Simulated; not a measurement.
The numbers below are computed, except where a source is named.
All-electron atom: the uranium ion U3+ in [Rn] 5f3. Level of theory: scalar-relativistic Kohn-Sham, PBE, spin-polarised, spherical densities, finite nucleus; open shells are filled with parallel spins first (spin-orbit coupling, left out, can overturn this in heavy ions); Fermi nuclear charge, rms radius 5.8571 fm (a radial shooting solver on a logarithmic mesh with Libxc functionals).

Normalised radial functions P(r) = r R(r), r in bohr:

```
   r/bohr * 6s down (the largest magnitude, 0.999, reaches the edge; | marks zero)
 0.002752                             |  *
   0.0037                             |  *
 0.004934                             |   *
 0.006634                             |  *
  0.00892                             |  *
   0.0119                             | *
  0.01599                             *
   0.0215                          *  |
  0.02868                        *    |
  0.03856                        *    |
  0.05184                          *  |
   0.0697                             | *
  0.09297                             |      *
    0.125                             |     *
    0.168                            *|
   0.2241                    *        |
   0.3013                      *      |
   0.4051                             |     *
   0.5404                             |              *
   0.7265                             |    *
   0.9768             *               |
    1.313  *                          |
    1.752       *                     |
    2.355                   *         |
    3.166                          *  |
    4.223                             *
    5.677                             *
```

6s down: eigenvalue -69.373 eV, 5 radial nodes at r = 0.0154, 0.0633, 0.163, 0.358, 0.779 bohr, <r> = 1.47 bohr, 90 % of the charge inside 2.08 bohr.

Run time: the run behind this took 0.35 s on one thread (processor not recorded).
